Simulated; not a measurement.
Reaction (formal exchange of groups at a C–F bond): `C#CF` + `BF` → `C#CBF` + H–F

Gas-phase electronic energies from the program, PBE0-D4/def2-TZVP geometries. CCSD(T)/CBS adds triple-zeta CCSD(T) − MP2 to the extrapolated MP2 energy (def2 sets, frozen cores). This one scheme is used for every species. Functionals use def2-TZVPP. B3LYP here is the variant with VWN-RPA as its local correlation; programs differ in this.

| level | ΔE (kJ/mol) | difference from CCSD(T)/CBS |
| --- | --- | --- |
| r2SCAN-D4 | -185.1 | 12.3 |
| B97M-V | -186.5 | 10.9 |
| PBE0-D4 | -181.9 | 15.5 |
| r2SCAN0-D4 | -186.4 | 11.0 |
| PBE | -176.3 | 21.1 |
| revPBE | -175.8 | 21.6 |
| B3LYP | -178.2 | 19.2 |
| r2SCANh | -185.1 | 12.3 |
| MP2/def2-SVP | -175.9 | 21.5 |
| CCSD/def2-SVP | -168.3 | 29.1 |
| CCSD(T)/def2-SVP | -168.7 | 28.7 |
| MP2/def2-TZVPP | -200.1 | -2.7 |
| CCSD/def2-TZVPP | -189.5 | 7.9 |
| HF/def2-QZVPP | -178.0 | 19.4 |
| MP2/def2-QZVPP | -203.6 | -6.2 |
| HF/CBS(def2) | -178.0 | 19.4 |
| CCSD(T)/CBS | -197.4 | 0 |

Largest T1 diagnostic among the species: 0.015.

From BLYP to BHLYP (50 % exact exchange), in def2-TZVPP and without D4, ΔE moves by −6.2 kJ/mol. In def2-TZVPP, CCSD(T) changes the Hartree–Fock value by −13.2 kJ/mol (the triples alone add −1.7 kJ/mol) and MP2 changes it by −22.1 kJ/mol.

CCSD(T)/CBS has its own doubt, a few kJ/mol and more with outer-core shells, so smaller differences from it don't rank the levels.

Wall-clock times of runs on species here (2 to 6 atoms): CCSD(T)/def2-SVP single point (4 runs), 0.15 to 2 s each; PBE0-D4/def2-TZVP vibrational analysis (4 runs), 1.2 to 37 s each. They ran on 2 threads of AMD EPYC 7R13 (where recorded). Some hosts were shared, so the times are rough. The program was a development build.
